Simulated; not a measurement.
C₄H₇Al, SMILES `C[C]1=C[CH2][AlH]1` from Hartree–Fock to CCSD(T)

```xyz
12

C    -1.500   -0.713    1.071
C    -0.265   -0.198    0.426
C    -0.168    0.218   -0.857
C     1.202    0.707   -1.301
Al    1.602    0.240    0.563
H    -1.355   -1.732    1.443
H    -1.772   -0.107    1.942
H    -2.354   -0.721    0.385
H    -1.018    0.209   -1.550
H     1.625    0.116   -2.118
H     1.203    1.753   -1.618
H     2.800    0.227    1.613
```

Charge 0, multiplicity 1. The geometry is a stationary point of PBE0-D4/def2-TZVP. Frozen core, restricted reference. CBS rows extrapolate triple and quadruple zeta; past MP2 they add the triple-zeta difference.

```
     basis     HF (Eh)  MP2 corr.
def2-TZVPP  -397.47992   -0.73674
def2-QZVPP  -397.49377   -0.78362
```

Problem. Estimate the CCSD correlation energy and the (T) correction in each basis where they were run (hartree).

Solution. 
```csv
basis,CCSD corr.,(T)
def2-TZVPP,-0.77879,-0.03561
CBS(def2),-0.86039,as TZ
```

Wall times of runs on this molecule (12 atoms): PBE0-D4/def2-TZVPP single point, 2.9 s; MP2/def2-QZVPP single point, 24 s; PBE0-D4/def2-TZVP relaxation, 33 s; CCSD(T)/def2-TZVPP single point, 2 min. They ran on 4 threads of Arm Neoverse V1. The hosts were shared, and the program was a development build.
